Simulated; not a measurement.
Program: an electronic-structure code. Geometries: PBE0-D4/def2-TZVP. ΔE: electronic, gas phase. CBS: MP2 limit from def2 TZ/QZ plus the TZ coupled-cluster correction, frozen cores. DFT in def2-TZVPP. B3LYP here is the variant with VWN-RPA as its local correlation; programs differ in this. One conformer a species, not always the lowest.

Reaction (formal exchange of groups at the Si–S bond): `N[Si@H](F)S[Si@@H](N)Cl` + `COCF` → `N[SiH](F)OCF` + `CS[SiH](N)Cl`

(1) Is it downhill or uphill in electronic energy at CCSD(T)/CBS, and by how much? (Best estimate.)

(2) What do these levels give: PBE0-D4, B3LYP-D4, ωB97X-V, B2PLYP, r2SCAN, PBE0, MP2/def2-TZVPP, SCS-MP2/def2-TZVPP, CCSD/def2-TZVPP, CCSD(T)/def2-TZVPP, HF/CBS(def2), MP2/CBS(def2)? (An estimate is asked.)

Largest T1 diagnostic among the species: 0.011.

Answers

(1) The calculation gave: Downhill: ΔE = -71.3 kJ/mol.

(2) The program gave: PBE0-D4 -59.6, B3LYP-D4 -66.0, ωB97X-V -65.9, B2PLYP -72.9, r2SCAN -65.6, PBE0 -63.3, MP2/def2-TZVPP -71.8, SCS-MP2/def2-TZVPP -73.2, CCSD/def2-TZVPP -72.8, CCSD(T)/def2-TZVPP -70.1, HF/CBS(def2) -82.1, MP2/CBS(def2) -73.0 kJ/mol.

In def2-TZVPP, CCSD(T) changes the Hartree–Fock value by +10.0 kJ/mol (the triples alone add +2.7 kJ/mol) and MP2 changes it by +8.3 kJ/mol. From PBE to PBE0 (25 % exact exchange), in def2-TZVPP and without D4, ΔE moves by −3.9 kJ/mol. The D4 term adds +6.5 kJ/mol with B3LYP and +3.7 kJ/mol with PBE0; it sums over pairs of atoms, weighted by their polarisabilities, and B3LYP, whose exchange is more repulsive, gets the larger term.

Wall-clock times of runs on species here (9 to 13 atoms): PBE0-D4/def2-TZVPP single point (4 runs), 1.4 to 12 s each on 2 to 4 threads, plus one NVIDIA H100 GPU for one of the runs; PBE0-D4/def2-TZVP vibrational analysis (2 runs), 52 s to 2.6 min each on 4 threads. They ran on various AMD EPYC and Arm Neoverse processors. The hosts and some GPUs were shared, and the program was a development build.
